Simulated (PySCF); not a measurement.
C₃H₇Br. Atoms are numbered in the order given.

```xyz
11

C      1.5613    -0.1261    -1.2727
C      0.9300     0.4098     0.0000
C      1.5613    -0.1261     1.2727
Br    -1.0185    -0.0252     0.0000
H      1.4981    -1.2245    -1.3110
H      2.6275     0.1585    -1.2990
H      1.0730     0.2810    -2.1692
H      0.9348     1.5083     0.0000
H      1.4981    -1.2245     1.3110
H      2.6275     0.1585     1.2990
H      1.0730     0.2810     2.1692
```

Coordinates come from a B3LYP-D3(BJ)/def2-SVP optimisation.

Calculation: r2SCAN/def2-TZVP (PySCF).

Atomic charges (e):

| atom | meta-Löwdin | IAO |
|---|---|---|
| C1 | -0.34 | [?] |
| C2 | -0.02 | [?] |
| C3 | -0.34 | [?] |
| Br4 | -0.16 | -0.13 |
| H5 | 0.12 | 0.15 |
| H6 | 0.12 | 0.15 |
| H7 | 0.13 | 0.16 |
| H8 | 0.13 | [?] |
| H9 | 0.12 | 0.15 |
| H10 | 0.12 | 0.15 |
| H11 | 0.13 | 0.16 |

### Question
Some entries are withheld; supply them. (An estimate is asked for; the answer gives what the named calculation found.)

### Answer

- C1, IAO: -0.43
- C2, IAO: -0.09
- C3, IAO: -0.43
- H8, IAO: 0.16

Computed Mayer and Wiberg (Löwdin basis) orders of the bonds:
```tsv
bond	Mayer	Wiberg
C1–C2	0.99	1.30
C2–C3	0.99	1.30
C2–Br4	0.99	1.41
C1–H5	0.97	0.90
C1–H6	0.95	0.89
C1–H7	0.97	0.90
C2–H8	0.96	0.83
C3–H9	0.97	0.90
C3–H10	0.95	0.89
C3–H11	0.97	0.90
```
